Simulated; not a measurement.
Results of a calculation; reference values are marked as such.
All-electron atom: the uranium ion U4+ in [Rn] 5f2.

Code: a radial shooting solver on a logarithmic mesh with Libxc functionals. Model: scalar-relativistic Kohn-Sham, PBEsol, spin-unpolarised, spherical densities, point nucleus.

Energy parts (eV):
| part | energy |
|---|---|
| total | -761093.52 |
| kinetic | 896273.10 |
| electron-nucleus | -1924586.32 |
| Hartree | 279841.44 |
| exchange-correlation | -12621.73 |

Orbitals (lengths in bohr, moments of r in powers of bohr; r(max) is where P^2 peaks):
| orbital | occ. | eigenvalue (eV) | <1/r> | <r^2> | <r^4> | r(max) |
|---|---|---|---|---|---|---|
| 1s | 2 | -116112.1 | 123.0 | 0.0002613 | 1.952e-07 | 0.008114 |
| 2s | 2 | -21741.87 | 28.97 | 0.003906 | 0.00002676 | 0.04827 |
| 2p | 6 | -18058.76 | 24.15 | 0.003497 | 0.00002442 | 0.04128 |
| 3s | 2 | -5518.523 | 10.67 | 0.02503 | 0.0009447 | 0.1367 |
| 3p | 6 | -4496.744 | 9.317 | 0.02687 | 0.001129 | 0.1395 |
| 3d | 10 | -3613.206 | 8.646 | 0.02237 | 0.0008716 | 0.1140 |
| 4s | 2 | -1434.945 | 4.656 | 0.1156 | 0.01912 | 0.3043 |
| 4p | 6 | -1101.337 | 4.092 | 0.1351 | 0.02661 | 0.3255 |
| 4d | 10 | -766.6275 | 3.697 | 0.1475 | 0.03348 | 0.3285 |
| 4f | 14 | -411.7884 | 3.353 | 0.1472 | 0.03870 | 0.2854 |
| 5s | 2 | -348.9988 | 2.100 | 0.4961 | 0.3447 | 0.6326 |
| 5p | 6 | -245.7262 | 1.811 | 0.6314 | 0.5688 | 0.7033 |
| 5d | 10 | -137.2253 | 1.504 | 0.8781 | 1.161 | 0.7954 |
| 5f | 2 | -39.8262 | 0.9858 | 2.085 | 8.024 | 1.040 |
| 6s | 2 | -84.3158 | 0.9149 | 2.312 | 7.526 | 1.337 |
| 6p | 6 | -58.2041 | 0.7480 | 3.326 | 15.80 | 1.579 |
| 6d | 0 | -32.6529 | 0.5436 | 6.110 | 55.02 | 2.075 |
| 7s | 0 | -30.2552 | 0.4230 | 10.20 | 142.2 | 2.881 |
| 7p | 0 | -23.1073 | 0.3514 | 14.67 | 293.7 | 3.484 |

The highest occupied level is 5f at -39.826 eV. Summed over all electrons, <r^2> = 47.36 bohr^2, which gives a Langevin (diamagnetic) susceptibility term of -37.5 x 10^-6 cm^3/mol.

Time and hardware: the calculation behind this needed 0.2 s (wall time) on one thread (processor not recorded).
